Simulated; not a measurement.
`C[O][Zn][Cl]` + H₂ → `C[O][ZnH]` + HCl at 400 K and 1 bar (hydrogenolysis of a Zn–Cl bond).

Program: an electronic-structure code. Geometries: PBE0-D4/def2-TZVP. ΔE: electronic, gas phase. CBS: MP2 limit from def2 TZ/QZ plus the TZ coupled-cluster correction, frozen cores. This one scheme is used for every species. Scalar relativity is left out up to krypton. Each species was taken in one conformer, which may not be the lowest.

| species | CCSD(T)/CBS energy (Eh) | H − E (kJ/mol) | S (J/(mol·K)) |
| --- | --- | --- | --- |
| `C[O][Zn][Cl]` | -2353.24457 | 138.5 | 359.5 |
| H₂ | -1.17544 | 38.0 | 139.0 |
| `C[O][ZnH]` | -1893.99751 | 147.6 | 321.6 |
| HCl | -460.38127 | 29.6 | 195.4 |

H − E and S are ideal-gas, rigid-rotor, harmonic terms from PBE0-D4/def2-TZVP, for one conformer and one mirror image of each species. The MP2-based limit puts H₂ 0.8 mEh under its directly extrapolated value; such offsets cancel only in part. 1 Eh = 2625.50 kJ/mol, R = 8.31446 J/(mol·K).

By hand: ΔE, ΔH, ΔS and ΔG.

ΔE = (-1893.99751) + (-460.38127) − (-2353.24457) − (-1.17544) = 0.04123 Eh = 108.2 kJ/mol. Δ(H − E) = 147.6 + 29.6 − 138.5 − 38.0 = 0.7, so ΔH = 108.9 kJ/mol. ΔS = 321.6 + 195.4 − 359.5 − 139.0 = 18.5 J/(mol·K). ΔG = 108.9 − 400 × (18.5)/1000 = 101.5 kJ/mol.

By hand: the equilibrium constant, and the temperature at which ΔG would vanish if ΔH and ΔS stayed fixed.

log₁₀ K = −ΔG/(RT ln 10) = -13.3. ΔG = 0 at ΔH/ΔS = 5886 K, far beyond where these terms or the molecules hold.

ΔH outweighs TΔS. A doubt of 5 kJ/mol in ΔE shifts log₁₀ K by 0.7 here. Other conformers and mirror images would add mixing entropy, several J/(mol·K) or more a flexible species. These are equilibria of isolated gas molecules and say nothing of rates. Largest T1 diagnostic: 0.017 (customary marks: 0.02 for closed shells, 0.045 for open ones).

Wall-clock times of runs on species here (2 to 7 atoms): PBE0-D4/def2-TZVP relaxation (4 runs), 0.15 to 25 s each; PBE0-D4/def2-TZVP vibrational analysis (4 runs), 0.15 to 68 s each. They ran on 2 to 4 threads of AMD EPYC 7R13 or AMD EPYC 7R43 (where recorded). Some hosts were shared, so the times are rough. The program was a development build.
